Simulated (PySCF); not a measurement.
Compound: Ga(PH3)Me3, C3H12GaP.
Geometry (PBE0-D3(BJ)/def2-SVP, Å), atoms numbered from 1 in this order:
```xyz
17
C3H12GaP angstrom
Ga     0.002   -0.005   -0.517
P      0.000   -0.016    2.111
H      0.650    1.040    2.803
H      0.589   -1.092    2.828
H     -1.227    0.028    2.826
C      1.977    0.006   -0.764
H      2.201   -0.048   -1.843
H      2.467   -0.861   -0.292
H      2.450    0.924   -0.381
C     -0.996    1.703   -0.750
H     -1.035    1.953   -1.824
H     -0.510    2.551   -0.241
H     -2.037    1.634   -0.396
C     -0.982   -1.712   -0.798
H     -1.977   -1.710   -0.326
H     -0.423   -2.587   -0.430
H     -1.139   -1.862   -1.880
```

The closed-shell ground state was solved at several levels (PySCF, density fitting, gas phase). Relativistic effects, spin–orbit coupling among them, are left out although an element past zinc is present.

```
                          level  basis functions  total energy (Eh)  HOMO (eV)  LUMO (eV)  gap (eV)  dipole (D)
B3LYP/pcSseg-1 (pcSseg-2 on Ga)              198         -2387.8449      -6.75      -0.05      6.70        3.21
 PBE0/pcSseg-1 (pcSseg-2 on Ga)              198         -2387.2159      -6.97       0.17      7.14        3.29
  PBE/pcSseg-1 (pcSseg-2 on Ga)              198         -2387.1270      -5.76      -0.71      5.05        3.16
```

Question: What might wB97X-D/def2-SVPD (218 basis functions) give for the same quantities?

Answer: Total energy -2387.3382 Eh, HOMO -8.86 eV, LUMO 1.46 eV, gap 10.32 eV, dipole 3.25 D.

Question: Over all these levels, which gives the widest orbital gap and which the narrowest?

Answer: wB97X-D/def2-SVPD (range-separated hybrid) has the widest, 10.32 eV, and PBE/pcSseg-1 (pcSseg-2 on Ga) (GGA) the narrowest, 5.05 eV. Functional and basis both differ between the two, so the spread mixes both effects.

Question: In the pcSseg-1 (pcSseg-2 on Ga) basis, how does the gap go with the fixed share of exact exchange?

Answer: PBE (0 %) 5.05 eV; B3LYP (20 %) 6.70 eV; PBE0 (25 %) 7.14 eV. Each rise in the share widens the gap here.

Question: How far do the dipole and the HOMO energy spread over the levels?

Answer: The dipole runs from 3.16 to 3.29 D (mean 3.23 D) and the HOMO from -8.86 to -5.76 eV.

Note: wB97X-D ran without an empirical dispersion term, which enters the total energy and its gradient alone.

Wall times with 17 atoms in the input: B3LYP/pcSseg-1 Ga:pcSseg-2 NMR shielding, 24 s; PBE/pcSseg-1 Ga:pcSseg-2 NMR shielding, 33 s; PBE0/pcSseg-1 Ga:pcSseg-2 NMR shielding, 35 s; TDDFT wB97X-D/def2-SVPD, 51 s. They ran on one thread of Intel Xeon Platinum 8488C. This isn't a like-for-like benchmark. The hosts were shared with other jobs, which can slow a run.
